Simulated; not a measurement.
Values are calculated unless marked as measured or tabulated.
The meitnerium ion Mt0.625+, configuration [Rn] 5f14 6d6.375 7s2 (fractional occupations, a model configuration). Code: a radial shooting solver on a logarithmic mesh with Libxc functionals. Model: scalar-relativistic Kohn-Sham, PBE, spin-unpolarised, spherical densities, point nucleus.

Normalised radial functions P(r) = r R(r), r in bohr:

r	6p
0.0004596	0.0016
0.0006278	0.0025
0.0008577	0.0041
0.001172	0.0066
0.001588	0.0104
0.00217	0.0166
0.002964	0.0263
0.004049	0.0412
0.005532	0.0632
0.007558	0.0941
0.01032	0.1343
0.01399	0.1779
0.01912	0.2138
0.02612	0.2136
0.03568	0.1413
0.04874	-0.0210
0.06659	-0.2189
0.09097	-0.2929
0.1233	-0.0927
0.1684	0.2860
0.2301	0.3758
0.3144	-0.0985
0.4295	-0.5741
0.5867	-0.2567
0.8015	0.6060
1.086	1.0684
1.484	0.8561
2.027	0.3998
2.77	0.1105
3.784	0.0164
5.17	0.0011
7.062	0.0000

6p: eigenvalue -56.707 eV, 4 radial nodes at r = 0.0471, 0.133, 0.299, 0.647 bohr, <r> = 1.26 bohr, 90 % of the charge inside 1.80 bohr.

The calculation behind this took 0.23 s (wall time) on one thread (processor not recorded).
